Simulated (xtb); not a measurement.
cyclooctane (C8H16), singlet, at a GFN2-xTB geometry, atoms displaced at random by about 0.06 Å a coordinate; GFN2-xTB (xtb).

Starting point, a job that works:

Here is a job for xtb.
```
$ xtb mol.xyz --gfn 2 --chrg 0 --uhf 0 --ohess --json

# file mol.xyz
24

C     -0.36374021    -1.69636388    -0.66027822
C      0.90810299    -1.46047162     0.15039541
C      1.80332596    -0.20815646    -0.13411960
C      1.36472558     1.02387840     0.55907882
C      0.32870371     1.88486378     0.03128952
C     -0.97004258     1.22803331    -0.52703017
C     -1.52992313     0.19978634     0.53311738
C     -1.62952938    -1.17383254     0.15203105
H     -0.53707035    -2.78353068    -0.73976787
H     -0.20411227    -1.16589774    -1.58512543
H      1.59924633    -2.32858903    -0.02068847
H      0.77246424    -1.48048748     1.32036841
H      2.78789849    -0.46172967     0.05003861
H      1.68889749    -0.02020186    -1.31328984
H      2.25773150     1.67539201     0.72061611
H      1.07019279     0.71265834     1.60876327
H      0.70808571     2.34527593    -0.85968792
H      0.12838332     2.72365895     0.67902910
H     -1.60993748     2.08327308    -0.72675311
H     -0.78028133     0.72800493    -1.45120906
H     -0.91980429     0.39423186     1.51356378
H     -2.61580458     0.65220989     0.81874370
H     -2.41335728    -1.19219490    -0.61667930
H     -1.84385036    -1.88962798     0.89734329
```

It converges to -25.29578 Eh.

Edit:
```diff
-$ xtb mol.xyz --gfn 2 --chrg 0 --uhf 0 --ohess --json
+$ xtb mol.xyz --gfn 3 --chrg 0 --uhf 0 --ohess --json
```

Question: What does the program do after this edit?

Answer: --gfn 3 names no method. The program accepts it and gives the same energy as the correct input, -25.29578 Eh, so here the slip does no harm.

Edit:
```diff
-$ xtb mol.xyz --gfn 2 --chrg 0 --uhf 0 --ohess --json
+$ xtb mol.xyz --gfn 2 --chrg 0 --uhf 0 --ohess --iterations 3 --json
```

Question: Predict the outcome of the edited job.

Answer: --iterations 3 is too few SCF cycles. The run doesn't converge: `-1- scf: Self consistent charge iterator did not converge`.

Edit:
```diff
-$ xtb mol.xyz --gfn 2 --chrg 0 --uhf 0 --ohess --json
+$ xtb mol.xyz --gfn 2 --chrg 0 --uhf 0 --ohess --optimise --json
```

Question: What does the program do after this edit?

Answer: An option is misspelt. The program ignores the option; the run is otherwise unchanged.
